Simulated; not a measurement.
The first iterations of a band of BCl2F + H2 (6 atoms, charge 0, multiplicity 1).

The calculation used RKS PBE0-D4/def2-SVP.

```json
{
  "movable images": "9",
  "climbing image": "yes",
  "spring": "5.0 eV/Å²",
  "optimiser": "quadratic models (default)",
  "start path": "through a guess of the saddle point",
  "force threshold": "0.05 eV/Å",
  "iteration limit": "60",
  "end points": "relaxed"
}
```

Image 0:

```xyz
6
Properties=species:S:1:pos:R:3
B -0.034 0.520 0.106
Cl -0.009 0.934 1.799
F 1.092 0.231 -0.498
Cl -1.519 0.506 -0.805
H -0.245 -2.539 0.572
H -0.113 -2.301 1.282
```

Image 10:

```xyz
6
Properties=species:S:1:pos:R:3
B -0.115 -0.365 -0.596
Cl -0.088 -0.130 2.500
F 1.076 0.177 -0.700
Cl -1.522 0.617 -0.930
H -0.226 -1.539 -0.362
H 0.046 -1.409 2.545
```

| iteration | highest image above the first end (eV) | largest band force component (eV/Å) |
| --- | --- | --- |
| 1 | 2.969 | 5.343 |
| 2 | 1.753 | 2.560 |
| 3 | 1.716 | 8.514 |
| 4 | 1.468 | 2.747 |
| 5 | 1.642 | 2.628 |
| 6 | 1.498 | 5.430 |
| 7 | 1.442 | 1.755 |
| 8 | 1.725 | 13.427 |
| 9 | 1.471 | 5.484 |
| 10 | 1.421 | 2.159 |
| 11 | 1.345 | 4.569 |
| 12 | 1.292 | 1.616 |
| 13 | 1.444 | 2.050 |
| 14 | 1.400 | 3.272 |
| 15 | 1.413 | 1.867 |
| 16 | 1.429 | 0.541 |

Q: Does the band converge within its limit, and where does its top end?

A: The run converged. It ended after 50 iterations with the highest image 1.459 eV above the first end. A vibrational analysis at the climbing image gives one clearly imaginary mode, 866i cm⁻¹: a first-order saddle point. The orbitals stay closed-shell, which can raise the energy where a bond breaks towards radicals; this wasn't checked here.

The run took 6.3 min on 1 thread of AMD EPYC 9R45 96-Core Processor (Zen 5) (shared host), peak memory 0.16 GiB.
